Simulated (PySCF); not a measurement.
PySCF job for 2-silylpropan-2-ol (C3H10OSi), SMILES CC([SiH3])(O)C, PBE/def2-TZVP. Geometry: B3LYP-D3(BJ)/def2-SVP. Other conformers were not sampled.

```python
import numpy as np
from pyscf import gto, scf, dft, lo
from pyscf.data import radii
from pyscf.prop.polarizability import rks as pol

mol = gto.M(
    atom='''
    C    -0.97161984   -0.61225597    1.26286752
    C    -0.38720548    0.02901024   -0.00000000
    C    -0.97161983   -0.61225597   -1.26286752
    O    -0.63836525    1.43983129   -0.00000000
    Si    1.52813135   -0.06927823    0.00000000
    H    -2.07272244   -0.50656496    1.26625357
    H    -0.74341673   -1.68854078    1.32079843
    H    -0.58341913   -0.12204183    2.16859863
    H    -0.74341672   -1.68854080   -1.32079843
    H    -2.07272242   -0.50656496   -1.26625359
    H    -0.58341911   -0.12204184   -2.16859863
    H    -1.59831361    1.57230775   -0.00000001
    H     2.06956782    0.59422833    1.21930525
    H     1.95404860   -1.50221420    0.00000001
    H     2.06956783    0.59422832   -1.21930523
    ''',
    basis='def2-TZVP',
    charge=0,
    spin=0,
    symmetry=True,
    max_memory=1600,
    verbose=4,
)
mf = dft.RKS(mol, xc='pbe').density_fit(auxbasis='def2-universal-jkfit')
mf.grids.level = 3
mf.conv_tol = 1e-10
mf.max_cycle = 100
mf.kernel()
mf.analyze()

# [left out here: the lines that compute and print the populations, bond orders and multipoles]
```

Program output:

```
[...]
MO #191 (A" #78), energy= 4.00300481256438 occ= 0
MO #192 (A' #114), energy= 4.00525879454354 occ= 0
MO #193 (A' #115), energy= 4.22584352230596 occ= 0
MO #194 (A" #79), energy= 4.24966621612084 occ= 0
MO #195 (A' #116), energy= 4.26255230072918 occ= 0
MO #196 (A' #117), energy= 4.32948197486795 occ= 0
MO #197 (A" #80), energy= 4.3369081456556 occ= 0
MO #198 (A" #81), energy= 4.4506899015064 occ= 0
MO #199 (A' #118), energy= 4.6763004131736 occ= 0
MO #200 (A' #119), energy= 4.73873370062394 occ= 0
MO #201 (A" #82), energy= 4.77234306987829 occ= 0
MO #202 (A" #83), energy= 5.15672341257954 occ= 0
MO #203 (A' #120), energy= 5.2189807602347 occ= 0
MO #204 (A" #84), energy= 5.35743696791118 occ= 0
MO #205 (A' #121), energy= 5.60611491488234 occ= 0
MO #206 (A" #85), energy= 5.65313294540535 occ= 0
MO #207 (A' #122), energy= 5.76569176118223 occ= 0
MO #208 (A' #123), energy= 6.01824138385781 occ= 0
MO #209 (A" #86), energy= 6.12435296487182 occ= 0
MO #210 (A' #124), energy= 6.1619828771069 occ= 0
MO #211 (A" #87), energy= 6.32526242077191 occ= 0
MO #212 (A' #125), energy= 6.4384906527225 occ= 0
MO #213 (A' #126), energy= 6.59063491650112 occ= 0
MO #214 (A" #88), energy= 6.69437813255663 occ= 0
MO #215 (A' #127), energy= 6.8522674930877 occ= 0
MO #216 (A' #128), energy= 7.02383374587611 occ= 0
MO #217 (A' #129), energy= 10.9730820992561 occ= 0
MO #218 (A' #130), energy= 22.0454132910474 occ= 0
MO #219 (A" #89), energy= 22.0644648939476 occ= 0
MO #220 (A' #131), energy= 22.2103239879341 occ= 0
MO #221 (A' #132), energy= 43.5793464370669 occ= 0
 ** Mulliken pop on meta-lowdin orthogonal AOs  **
 ** Mulliken pop  **
pop of  0 C 1s            1.99985
pop of  0 C 2s            1.04648
pop of  0 C 3s            0.00204
pop of  0 C 4s            0.00100
pop of  0 C 5s            0.00004
pop of  0 C 2px           1.10970
pop of  0 C 2py           1.11556
pop of  0 C 2pz           1.07106
pop of  0 C 3px           0.00200
pop of  0 C 3py           0.00278
pop of  0 C 3pz           0.00219
pop of  0 C 4px           0.00070
pop of  0 C 4py           0.00023
pop of  0 C 4pz           0.00043
pop of  0 C 3dxy          0.00039
pop of  0 C 3dyz          0.00076
pop of  0 C 3dz^2         0.00086
pop of  0 C 3dxz          0.00058
pop of  0 C 3dx2-y2       0.00127
pop of  0 C 4dxy          0.00004
pop of  0 C 4dyz          0.00019
pop of  0 C 4dz^2         0.00029
pop of  0 C 4dxz          0.00011
pop of  0 C 4dx2-y2       0.00043
pop of  0 C 4f-3          0.00027
pop of  0 C 4f-2          0.00003
pop of  0 C 4f-1          0.00070
pop of  0 C 4f+0          0.00004
pop of  0 C 4f+1          0.00046
pop of  0 C 4f+2          0.00004
pop of  0 C 4f+3          0.00048
pop of  1 C 1s            1.99986
pop of  1 C 2s            0.99807
pop of  1 C 3s            0.00192
pop of  1 C 4s            0.00113
pop of  1 C 5s            0.00012
pop of  1 C 2px           1.14213
pop of  1 C 2py           0.78184
pop of  1 C 2pz           1.00084
pop of  1 C 3px           0.00105
pop of  1 C 3py           0.00398
pop of  1 C 3pz           0.00233
pop of  1 C 4px           0.00109
pop of  1 C 4py           0.00042
pop of  1 C 4pz           0.00020
pop of  1 C 3dxy          0.00132
pop of  1 C 3dyz          0.00314
pop of  1 C 3dz^2         0.00115
pop of  1 C 3dxz          0.00049
pop of  1 C 3dx2-y2       0.00306
pop of  1 C 4dxy          0.00015
pop of  1 C 4dyz          0.00011
pop of  1 C 4dz^2         0.00024
pop of  1 C 4dxz          0.00035
pop of  1 C 4dx2-y2       0.00044
pop of  1 C 4f-3          0.00014
pop of  1 C 4f-2          0.00004
pop of  1 C 4f-1          0.00054
pop of  1 C 4f+0          0.00004
pop of  1 C 4f+1          0.00034
pop of  1 C 4f+2          0.00008
pop of  1 C 4f+3          0.00035
pop of  2 C 1s            1.99985
pop of  2 C 2s            1.04648
pop of  2 C 3s            0.00204
pop of  2 C 4s            0.00100
pop of  2 C 5s            0.00004
pop of  2 C 2px           1.10970
pop of  2 C 2py           1.11556
pop of  2 C 2pz           1.07106
pop of  2 C 3px           0.00200
pop of  2 C 3py           0.00278
pop of  2 C 3pz           0.00219
pop of  2 C 4px           0.00070
pop of  2 C 4py           0.00023
pop of  2 C 4pz           0.00043
pop of  2 C 3dxy          0.00039
pop of  2 C 3dyz          0.00076
pop of  2 C 3dz^2         0.00086
pop of  2 C 3dxz          0.00058
pop of  2 C 3dx2-y2       0.00127
pop of  2 C 4dxy          0.00004
pop of  2 C 4dyz          0.00019
pop of  2 C 4dz^2         0.00029
pop of  2 C 4dxz          0.00011
pop of  2 C 4dx2-y2       0.00043
pop of  2 C 4f-3          0.00027
pop of  2 C 4f-2          0.00003
pop of  2 C 4f-1          0.00070
pop of  2 C 4f+0          0.00004
pop of  2 C 4f+1          0.00046
pop of  2 C 4f+2          0.00004
pop of  2 C 4f+3          0.00048
pop of  3 O 1s            1.99993
pop of  3 O 2s            1.65343
pop of  3 O 3s            0.00602
pop of  3 O 4s            0.00057
pop of  3 O 5s            0.00006
pop of  3 O 2px           1.47309
pop of  3 O 2py           1.43414
pop of  3 O 2pz           1.93668
pop of  3 O 3px           0.00398
pop of  3 O 3py           0.00460
pop of  3 O 3pz           0.00777
pop of  3 O 4px           0.00029
pop of  3 O 4py           0.00006
pop of  3 O 4pz           0.00012
pop of  3 O 3dxy          0.00137
pop of  3 O 3dyz          0.00095
pop of  3 O 3dz^2         0.00286
pop of  3 O 3dxz          0.00099
pop of  3 O 3dx2-y2       0.00385
pop of  3 O 4dxy          0.00008
pop of  3 O 4dyz          0.00006
pop of  3 O 4dz^2         0.00026
pop of  3 O 4dxz          0.00006
pop of  3 O 4dx2-y2       0.00010
pop of  3 O 4f-3          0.00014
pop of  3 O 4f-2          0.00002
pop of  3 O 4f-1          0.00012
pop of  3 O 4f+0          0.00014
pop of  3 O 4f+1          0.00027
pop of  3 O 4f+2          0.00000
pop of  3 O 4f+3          0.00022
pop of  4 Si 1s           1.99998
pop of  4 Si 2s           1.99955
pop of  4 Si 3s           1.10391
pop of  4 Si 4s           0.00346
pop of  4 Si 5s           0.00026
pop of  4 Si 2px          1.99978
pop of  4 Si 2py          1.99978
pop of  4 Si 2pz          1.99978
pop of  4 Si 3px          0.71442
pop of  4 Si 3py          0.84163
pop of  4 Si 3pz          0.85719
pop of  4 Si 4px          0.00754
pop of  4 Si 4py          0.00855
pop of  4 Si 4pz          0.00668
pop of  4 Si 5px          0.00098
pop of  4 Si 5py          0.00048
pop of  4 Si 5pz          0.00060
pop of  4 Si 6px          0.00010
pop of  4 Si 6py          0.00008
pop of  4 Si 6pz          0.00008
pop of  4 Si 3dxy         0.00169
pop of  4 Si 3dyz         0.00430
pop of  4 Si 3dz^2        0.00560
pop of  4 Si 3dxz         0.00282
pop of  4 Si 3dx2-y2      0.00660
pop of  4 Si 4dxy         0.00175
pop of  4 Si 4dyz         0.00129
pop of  4 Si 4dz^2        0.00123
pop of  4 Si 4dxz         0.00203
pop of  4 Si 4dx2-y2      0.00131
pop of  4 Si 4f-3         0.00025
pop of  4 Si 4f-2         0.00029
pop of  4 Si 4f-1         0.00069
pop of  4 Si 4f+0         0.00003
pop of  4 Si 4f+1         0.00043
pop of  4 Si 4f+2         0.00009
pop of  4 Si 4f+3         0.00068
pop of  5 H 1s            0.88817
pop of  5 H 2s            0.00374
pop of  5 H 3s            0.00233
pop of  5 H 2px           0.00056
pop of  5 H 2py           0.00005
pop of  5 H 2pz           0.00008
pop of  6 H 1s            0.87497
pop of  6 H 2s            0.00331
pop of  6 H 3s            0.00242
pop of  6 H 2px           0.00008
pop of  6 H 2py           0.00060
pop of  6 H 2pz           0.00007
pop of  7 H 1s            0.87163
pop of  7 H 2s            0.00417
pop of  7 H 3s            0.00255
pop of  7 H 2px           0.00010
pop of  7 H 2py           0.00017
pop of  7 H 2pz           0.00042
pop of  8 H 1s            0.87497
pop of  8 H 2s            0.00331
pop of  8 H 3s            0.00242
pop of  8 H 2px           0.00008
pop of  8 H 2py           0.00060
pop of  8 H 2pz           0.00007
pop of  9 H 1s            0.88817
pop of  9 H 2s            0.00374
pop of  9 H 3s            0.00233
pop of  9 H 2px           0.00056
pop of  9 H 2py           0.00005
pop of  9 H 2pz           0.00008
pop of  10 H 1s           0.87163
pop of  10 H 2s           0.00417
pop of  10 H 3s           0.00255
pop of  10 H 2px          0.00010
pop of  10 H 2py          0.00017
pop of  10 H 2pz          0.00042
pop of  11 H 1s           0.65858
pop of  11 H 2s           0.00651
pop of  11 H 3s           0.00594
pop of  11 H 2px          0.00074
pop of  11 H 2py          0.00098
pop of  11 H 2pz          0.00221
pop of  12 H 1s           1.06757
pop of  12 H 2s           0.00323
pop of  12 H 3s           0.00046
pop of  12 H 2px          0.00039
pop of  12 H 2py          0.00069
pop of  12 H 2pz          0.00209
pop of  13 H 1s           1.08158
pop of  13 H 2s           0.00268
pop of  13 H 3s           0.00068
pop of  13 H 2px          0.00027
pop of  13 H 2py          0.00295
pop of  13 H 2pz          0.00001
pop of  14 H 1s           1.06757
pop of  14 H 2s           0.00323
pop of  14 H 3s           0.00046
pop of  14 H 2px          0.00039
pop of  14 H 2py          0.00069
pop of  14 H 2pz          0.00209
 [note: PySCF takes these on meta-Lowdin orbitals]
 ** Mulliken atomic charges  **
charge of    0C =     -0.36102
charge of    1C =      0.05303
charge of    2C =     -0.36102
charge of    3O =     -0.53225
charge of    4Si =      0.42411
charge of    5H =      0.10506
charge of    6H =      0.11854
charge of    7H =      0.12096
charge of    8H =      0.11854
charge of    9H =      0.10506
charge of   10H =      0.12096
charge of   11H =      0.32504
charge of   12H =     -0.07442
charge of   13H =     -0.08816
charge of   14H =     -0.07442
Dipole moment(X, Y, Z, Debye): -1.64776, -0.96110, -0.00000
Mulliken charges [-0.3719  0.1195 -0.3719 -0.4127  0.1377  0.101   0.1156  0.1348  0.1156
  0.101   0.1348  0.2788 -0.0233 -0.0357 -0.0233] spin [0. 0. 0. 0. 0. 0. 0. 0. 0. 0. 0. 0. 0. 0. 0.]
lowdin charges [-0.3017 -0.5451 -0.3017  0.0163  0.2909  0.1214  0.1303  0.1296  0.1303
  0.1214  0.1296  0.1653 -0.0275 -0.0316 -0.0275] spin [0. 0. 0. 0. 0. 0. 0. 0. 0. 0. 0. 0. 0. 0. 0.]
meta_lowdin charges [-0.361   0.053  -0.361  -0.5323  0.4241  0.1051  0.1185  0.121   0.1185
  0.1051  0.121   0.325  -0.0744 -0.0882 -0.0744] spin [0. 0. 0. 0. 0. 0. 0. 0. 0. 0. 0. 0. 0. 0. 0.]
IAO charges [-0.4423 -0.0024 -0.4423 -0.5501  0.555   0.1331  0.1465  0.1506  0.1465
  0.1331  0.1506  0.3423 -0.101  -0.1188 -0.101 ] spin [0. 0. 0. 0. 0. 0. 0. 0. 0. 0. 0. 0. 0. 0. 0.]
bond order C1-C2: Mayer 0.974, Wiberg (Lowdin) 1.230
bond order C1-C3: Mayer -0.017, Wiberg (Lowdin) 0.153
bond order C2-C3: Mayer 0.974, Wiberg (Lowdin) 1.230
bond order C1-O4: Mayer 0.026, Wiberg (Lowdin) 0.125
bond order C2-O4: Mayer 0.942, Wiberg (Lowdin) 1.485
bond order C3-O4: Mayer 0.026, Wiberg (Lowdin) 0.125
bond order C1-Si5: Mayer 0.022, Wiberg (Lowdin) 0.157
bond order C2-Si5: Mayer 0.934, Wiberg (Lowdin) 1.006
bond order C3-Si5: Mayer 0.022, Wiberg (Lowdin) 0.157
bond order O4-Si5: Mayer 0.034, Wiberg (Lowdin) 0.147
bond order C1-H6: Mayer 0.946, Wiberg (Lowdin) 0.887
bond order C1-H7: Mayer 0.955, Wiberg (Lowdin) 0.893
bond order C1-H8: Mayer 0.970, Wiberg (Lowdin) 0.895
bond order C3-H9: Mayer 0.955, Wiberg (Lowdin) 0.893
bond order C3-H10: Mayer 0.946, Wiberg (Lowdin) 0.887
bond order C3-H11: Mayer 0.970, Wiberg (Lowdin) 0.895
bond order O4-H12: Mayer 0.890, Wiberg (Lowdin) 1.010
bond order Si5-H13: Mayer 0.947, Wiberg (Lowdin) 0.948
bond order Si5-H14: Mayer 0.935, Wiberg (Lowdin) 0.945
bond order Si5-H15: Mayer 0.947, Wiberg (Lowdin) 0.948
dipole / D [-1.6478 -0.9611 -0.    ] traceless quadrupole (Buckingham) / D A [[ 3.2294 -2.1422  0.    ]
 [-2.1422 -2.8511  0.    ]
 [ 0.      0.     -0.3783]]
ESP charges [-0.7109  0.6233 -0.7109 -0.629   0.0756  0.1649  0.1892  0.1796  0.1892
  0.1649  0.1796  0.3899 -0.025  -0.0554 -0.025 ]
Isotropic polarizability 72.7158696704
Polarizability anisotropy 11.8496437243
```

Self-consistency was reached.

Cost: roughly 100 core-seconds.
